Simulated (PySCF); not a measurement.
**Electronic absorption of C3H6SSi**

C3H6SSi.
Numbering: `[CH:1]#[C:2][SiH2:3][S:4][CH3:5]` (hydrogens: H6 on C1; H7, H8 on Si3; H9, H10, H11 on C5)

Geometry (PBE0-D3(BJ)/def2-SVP, Å), atoms numbered from 1 in this order:
```xyz
11
C3H6SSi angstrom
C      2.0824    1.5204   -0.4370
C      1.5617    0.4924   -0.0444
Si     0.7236   -1.0348    0.5353
S     -1.2047   -0.5757    1.3296
C     -1.9530    0.2127   -0.1331
H      2.5504    2.4265   -0.7798
H      1.4912   -1.6583    1.6473
H      0.6306   -1.9645   -0.6293
H     -1.3671    1.0858   -0.4534
H     -2.0512   -0.4980   -0.9661
H     -2.9549    0.5462    0.1683
```

The calculation used TDDFT PBE0/def2-SVPD, vertical, gas phase, core orbitals frozen in the response (PySCF).

**Question.** Predict the UV-vis stick spectrum at this level.

**Answer.** 

```
state  E (eV)  ν̃ (cm⁻¹)       f  main configurations (H = HOMO, L = LUMO)
   S1    5.15      41530   0.013                                 H→L (96%)
   S2    5.71      46050  0.0044                               H→L+1 (84%)
   S3    5.86      47240  0.0034     H-2→L (40%), H-1→L (32%), H→L+2 (11%)
   S4    5.95      48030  0.0027                   H→L+2 (73%), H-2→L (8%)
   S5    6.18      49860   0.013   H-1→L (27%), H-2→L (25%), H-2→L+1 (24%)
   S6    6.29      50730  0.0014              H-1→L+1 (47%), H-2→L+1 (33%)
   S7    6.61      53310  0.0073                               H→L+3 (87%)
   S8    6.92      55790   0.023                  H→L+4 (76%), H-3→L (12%)
   S9    7.10      57240   0.018                               H→L+5 (83%)
  S10    7.35      59260   0.231     H-3→L (42%), H-1→L (15%), H→L+4 (10%)
```

Triplets (Tamm–Dancoff): T1 4.71 eV, H→L (30%), H-1→L (20%), H-2→L (14%); T2 4.93 eV, H→L (59%), H-2→L+1 (12%); T3 5.22 eV, H-2→L (36%), H-1→L (19%), H-1→L+1 (16%); T4 5.27 eV, H-2→L+1 (31%), H-1→L (24%), H-1→L+1 (19%).

The lowest singlet lies at 5.15 eV (241 nm, ultraviolet) and is weak; its leading configuration is HOMO→LUMO (96%). The most intense listed level is S10 at 7.35 eV (169 nm, f = 0.231), 2.20 eV above S1. It is the last of those listed, so stronger ones may follow. Löwdin shares by element: HOMO sulfur 71%, carbon 11% or more, silicon 8%; LUMO carbon 48% or more, silicon 20%, sulfur 16% (atoms not listed hold the other 17%). Of the 10 states listed, 5 reach f = 0.01 and none stays under 0.0005. The listed states span 2.20 eV, and the widest gap between neighbours is 0.56 eV (S1 to S2). The oscillator strengths of these states sum to 0.317; summed over the whole spectrum of an exact calculation they would give the number of electrons, 54 (Thomas–Reiche–Kuhn). The vertical ionisation energy (ΔSCF) is 9.08 eV, 1.74 eV above S10. Singlets were solved by full linear response, triplets in the Tamm–Dancoff approximation.

One conformer stands for the species.

The TDDFT PBE0/def2-SVPD run behind this (11 atoms in its input) took 33 s (wall time) on one thread (processor not recorded).
